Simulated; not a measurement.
Consider the formal exchange of groups at the Sb–Si bond: `[OH][SbH][SiH3]` + `CC1(F)C=C1` → `[CH3][SbH][OH]` + `FC1([SiH3])C=C1`.

Calculated with an electronic-structure code (gas phase, PBE0-D4/def2-TZVP geometries, no zero-point term in ΔE). CCSD(T)/CBS is the MP2 limit (def2-TZVPP, def2-QZVPP) plus CCSD(T) − MP2 in def2-TZVPP, frozen cores. Functionals use def2-TZVPP. B3LYP here is the variant with VWN-RPA as its local correlation; programs differ in this. Elements past krypton have def2 core potentials. For Sb outer-core shells are correlated without core-valence functions, which leaves a few kJ/mol of doubt a bond. Each species was taken in one conformer, which may not be the lowest.

Q: Is it downhill or uphill in electronic energy at CCSD(T)/CBS, and by how much? (Estimate.)

A: The calculation gave: Uphill: ΔE = +5.6 kcal/mol.

Q: What do these levels give: PBE-D4, B3LYP-D4, ωB97M-V, B2PLYP, r2SCAN, MP2/def2-TZVPP, HF/def2-QZVPP, MP2/def2-QZVPP, SCS-MP2/def2-QZVPP, HF/CBS(def2), MP2/CBS(def2), CCSD/CBS(def2)? (Estimate.)

A: Computed: PBE-D4 7.9, B3LYP-D4 6.4, ωB97M-V 5.9, B2PLYP 5.9, r2SCAN 6.9, MP2/def2-TZVPP 4.8, HF/def2-QZVPP 7.1, MP2/def2-QZVPP 4.7, SCS-MP2/def2-QZVPP 4.6, HF/CBS(def2) 7.1, MP2/CBS(def2) 4.7, CCSD/CBS(def2) 6.0 kcal/mol.

Largest T1 diagnostic among the species: 0.014.

In def2-TZVPP, CCSD(T) changes the Hartree–Fock value by −1.6 kcal/mol (the triples alone add −0.3 kcal/mol) and MP2 changes it by −2.5 kcal/mol.

Wall times of runs on species here (8 to 10 atoms): PBE-D4/def2-TZVPP single point (4 runs), 2.2 to 3.6 s each on 2 to 4 threads; PBE0-D4/def2-TZVP vibrational analysis (3 runs), 84 s to 3.4 min each on 2 threads. They ran on Arm Neoverse V1 or Arm Neoverse V2. The hosts were shared, so the times are rough. The program was a development build.
